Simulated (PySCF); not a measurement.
Isomers of C8H6O, one GFN2-xTB conformer each. Single-point energies are computed at PBE0/pcSseg-1 (PySCF, gas phase, no added dispersion term), electronic only.

**Question.** Rank them by PBE0/pcSseg-1 energy, lowest first (kJ/mol).
A. `[CH:1]#[C:2][c:3]1[cH:4][cH:5][cH:6][c:7]([OH:8])[cH:9]1` with C6–C7–O8–H 180° (3-ethynylphenol)
B. `C1=CC=C2OC=CC2=C1` (benzofuran)
C. `[CH:1]#[C:2][C:3](=[CH2:4])[c:5]1[cH:6][cH:7][o:8][cH:9]1` with C2–C3–C5–C6 180°

**Answer.** B (0.0), A (164.8), C (295.6).

As drawn, the highest has a C≡C bond and a C=C bond outside aromatic rings, which the lowest lacks. GFN2-xTB itself gives, in the same order: 0.0, 190.0, 270.1. Both levels put the same isomer lowest; measured from each level's own lowest isomer, the values differ by up to 25.5 kJ/mol (C#CC(=C)c1ccoc1: 270.1 against 295.6).

**Question.** Which frontier levels, dipoles and rotational constants go with these structures?

**Answer.** 
| SMILES | HOMO (eV, PBE0/pcSseg-1) | LUMO (eV) | dipole (D) | A, B, C (MHz) |
| --- | --- | --- | --- | --- |
| c1ccc2occc2c1 | -6.55 | -0.66 | 0.75 | 3967, 1680, 1180 |
| C#Cc1cccc(O)c1 | -6.68 | -1.05 | 0.86 | 3426, 1219, 899.2 |
| C#CC(=C)c1ccoc1 | -6.55 | -1.15 | 0.57 | 3548, 1239, 918.0 |

Cost: 3 timed runs behind this (PBE0/pcSseg-1 NMR shielding; inputs of 15 atoms) took 19 to 28 s of wall time each, on one thread of Arm Neoverse V1 (where recorded). Some hosts were shared, so the times are rough.
